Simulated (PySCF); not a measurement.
BrF2Ga. Atoms are numbered in the order given.

```xyz
4

Ga     0.0000     0.0000    -0.7376
F      0.0000    -1.4720    -1.6531
F      0.0000     1.4720    -1.6531
Br     0.0000     0.0000     1.5035
```
Charge 0, spin multiplicity 1.

Geometry: PBE0-D3(BJ)/def2-SVP. The structure was generated by enumeration; whether it is a known compound was not checked.

The numbers are results of PBE0/def2-TZVPD (PySCF), not measurements.

ESP charges are fitted to the potential on shells at 1.4 to 2.0 van der Waals radii. Atomic charges (e):

```csv
atom,meta-Löwdin,ESP fit,IAO
Ga1,1.19,0.90,1.23
F2,-0.50,-0.37,-0.52
F3,-0.50,-0.37,-0.52
Br4,-0.19,-0.17,-0.19
```
